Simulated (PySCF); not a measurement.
C6H7O, charge +1, singlet, geometry from GFN2-xTB; HF/6-31G, IEF-PCM(tetrahydrofuran) in PySCF.

Here is a job for PySCF.
```python
from pyscf import gto, scf, solvent

mol = gto.Mole()
mol.atom = '''
    O     2.27930867   -0.22375689    0.28005133
    C     0.82244838   -0.08274600    0.08453339
    C     0.31151240    1.18000112   -0.12509302
    C    -1.06394147    1.30922427   -0.25438802
    C    -1.87890482    0.19117403   -0.17551957
    C    -1.33246015   -1.06495948    0.03411976
    C     0.04065414   -1.21486866    0.16592850
    H     2.58208702   -1.11774730    0.01074486
    H     2.76414095    0.49193386   -0.18486154
    H     0.95374777    2.04558203   -0.17911279
    H    -1.49065997    2.28556443   -0.41732594
    H    -2.94671131    0.29947891   -0.27808285
    H    -1.96783731   -1.93353382    0.09537350
    H     0.47491257   -2.18817469    0.33536792
'''
mol.basis = '6-31g'
mol.charge = 1
mol.verbose = 4
mol.build()

mf = scf.RHF(mol)
mf = mf.PCM()
mf.with_solvent.method = 'IEF-PCM'
mf.with_solvent.eps = 7.4257
mf.with_solvent.lebedev_order = 41
mf.kernel()
```

What the program printed (banner, timings and long lists left out):

```
PySCF version 2.14.0

[INPUT] verbose = 4
[INPUT] num. atoms = 14
[INPUT] num. electrons = 50
[INPUT] charge = 1
[INPUT] spin (= nelec alpha-beta = 2S) = 0
[INPUT] symmetry False subgroup None
[INPUT] Mole.unit = angstrom
[INPUT] Symbol           X                Y                Z      unit          X                Y                Z       unit  Magmom
[INPUT]  1 O      2.279308670000  -0.223756890000   0.280051330000 AA    4.307269139647  -0.422839240584   0.529220314520 Bohr   0.0
[INPUT]  2 C      0.822448380000  -0.082746000000   0.084533390000 AA    1.554202189792  -0.156367277903   0.159744955481 Bohr   0.0
[INPUT]  3 C      0.311512400000   1.180001120000  -0.125093020000 AA    0.588673120406   2.229878943480  -0.236391547895 Bohr   0.0
[INPUT]  4 C     -1.063941470000   1.309224270000  -0.254388020000 AA   -2.010557990867   2.474075305934  -0.480723687170 Bohr   0.0
[INPUT]  5 C     -1.878904820000   0.191174030000  -0.175519570000 AA   -3.550615523925   0.361266558829  -0.331683916801 Bohr   0.0
[INPUT]  6 C     -1.332460150000  -1.064959480000   0.034119760000 AA   -2.517984755397  -2.012481750959   0.064477001836 Bohr   0.0
[INPUT]  7 C      0.040654140000  -1.214868660000   0.165928500000 AA    0.076825190430  -2.295769044717   0.313559421260 Bohr   0.0
[INPUT]  8 H      2.582087020000  -1.117747300000   0.010744860000 AA    4.879437297594  -2.112236273472   0.020304842647 Bohr   0.0
[INPUT]  9 H      2.764140950000   0.491933860000  -0.184861540000 AA    5.223469365195   0.929620266800  -0.349337681565 Bohr   0.0
[INPUT] 10 H      0.953747770000   2.045582030000  -0.179112790000 AA    1.802322077215   3.865589802032  -0.338474118507 Bohr   0.0
[INPUT] 11 H     -1.490659970000   2.285564430000  -0.417325940000 AA   -2.816939088152   4.319090812748  -0.788631731277 Bohr   0.0
[INPUT] 12 H     -2.946711310000   0.299478910000  -0.278082850000 AA   -5.568477344058   0.565933119983  -0.525500426439 Bohr   0.0
[INPUT] 13 H     -1.967837310000  -1.933533820000   0.095373500000 AA   -3.718673573601  -3.653849372384   0.180229794541 Bohr   0.0
[INPUT] 14 H      0.474912570000  -2.188174690000   0.335367920000 AA    0.897454690413  -4.135050876805   0.633753519765 Bohr   0.0

nuclear repulsion = 281.335669387992
number of shells = 49
number of NR pGTOs = 182
number of NR cGTOs = 77
basis = 6-31g
ecp = {}

******** <class 'pyscf.solvent._attach_solvent.PCMRHF'> ********
method = PCMRHF
initial guess = minao
damping factor = 0
level_shift factor = 0
DIIS = <class 'pyscf.scf.diis.CDIIS'>
diis_start_cycle = 1
diis_space = 8
diis_damp = 0
SCF conv_tol = 1e-09
SCF conv_tol_grad = None
SCF max_cycles = 50
direct_scf = True
direct_scf_tol = 1e-13
******** <class 'pyscf.solvent.pcm.PCM'> (In testing) ********

WARN: PCM is an experimental feature. It is still in testing.
Features and APIs may be changed in the future.

lebedev_order = 41 (590 grids per sphere)
eps = 7.4257
frozen = False
Set gradient conv threshold to 3.16228e-05
Initial guess from minao.
PCM E_diel = -0.000296368677569641
Solvent Energy = -0.000296368677569641
init E= -308.23497656118
  HOMO = -0.222230572076739  LUMO = 0.054662563629817  gap/eV = 7.53465
PCM E_diel = -0.11010508051885
Solvent Energy = -0.11010508051885
cycle= 1 E= -305.737923971236  delta_E=  2.5  |g|= 0.506  |ddm|= 3.55
  HOMO = -0.418603222606249  LUMO = 0.0556340621591089  gap/eV = 12.90465
PCM E_diel = -0.0990023214609287
Solvent Energy = -0.0990023214609287
cycle= 2 E= -305.828184780241  delta_E= -0.0903  |g|= 0.192  |ddm|= 0.993
  HOMO = -0.386321687580405  LUMO = 0.0963775169621766  gap/eV = 13.13491
PCM E_diel = -0.100908962205131
Solvent Energy = -0.100908962205131
cycle= 3 E= -305.837902943718  delta_E= -0.00972  |g|= 0.0601  |ddm|= 0.305
  HOMO = -0.383131072297485  LUMO = 0.0998515554397106  gap/eV = 13.14263
PCM E_diel = -0.0993624705000527
Solvent Energy = -0.0993624705000527
cycle= 4 E= -305.83935554321  delta_E= -0.00145  |g|= 0.0144  |ddm|= 0.117
  HOMO = -0.385300827826856  LUMO = 0.0974906077648548  gap/eV = 13.13742
PCM E_diel = -0.0994923222908366
Solvent Energy = -0.0994923222908366
cycle= 5 E= -305.839441935617  delta_E= -8.64e-05  |g|= 0.00469  |ddm|= 0.0223
  HOMO = -0.384658152492676  LUMO = 0.0979795942121507  gap/eV = 13.13324
PCM E_diel = -0.0994081855050368
Solvent Energy = -0.0994081855050368
cycle= 6 E= -305.839461216599  delta_E= -1.93e-05  |g|= 0.00183  |ddm|= 0.0118
  HOMO = -0.384412478922293  LUMO = 0.0981625055853205  gap/eV = 13.13153
PCM E_diel = -0.0993904565847354
Solvent Energy = -0.0993904565847354
cycle= 7 E= -305.839465080609  delta_E= -3.86e-06  |g|= 0.00093  |ddm|= 0.00512
  HOMO = -0.384483031763041  LUMO = 0.0981110079466977  gap/eV = 13.13205
PCM E_diel = -0.0993825051760552
Solvent Energy = -0.0993825051760552
cycle= 8 E= -305.839466044496  delta_E= -9.64e-07  |g|= 0.00031  |ddm|= 0.00279
  HOMO = -0.384485265710943  LUMO = 0.0981091020130442  gap/eV = 13.13206
PCM E_diel = -0.0993835147909675
Solvent Energy = -0.0993835147909675
cycle= 9 E= -305.839466184631  delta_E= -1.4e-07  |g|= 7.79e-05  |ddm|= 0.00124
  HOMO = -0.384488073918702  LUMO = 0.0981065052138267  gap/eV = 13.13207
PCM E_diel = -0.0993851244932352
Solvent Energy = -0.0993851244932352
cycle= 10 E= -305.839466191241  delta_E= -6.61e-09  |g|= 3.14e-05  |ddm|= 0.000257
  HOMO = -0.384488593354194  LUMO = 0.0981059125485813  gap/eV = 13.13207
PCM E_diel = -0.0993854573388193
Solvent Energy = -0.0993854573388193
cycle= 11 E= -305.839466191925  delta_E= -6.85e-10  |g|= 6.01e-06  |ddm|= 9.19e-05
  HOMO = -0.384487794732998  LUMO = 0.0981065269126607  gap/eV = 13.13206
PCM E_diel = -0.0993855382439093
Solvent Energy = -0.0993855382439093
Extra cycle  E= -305.839466191949  delta_E= -2.35e-11  |g|= 2.67e-06  |ddm|= 1.29e-05
converged SCF energy = -305.839466191949
```
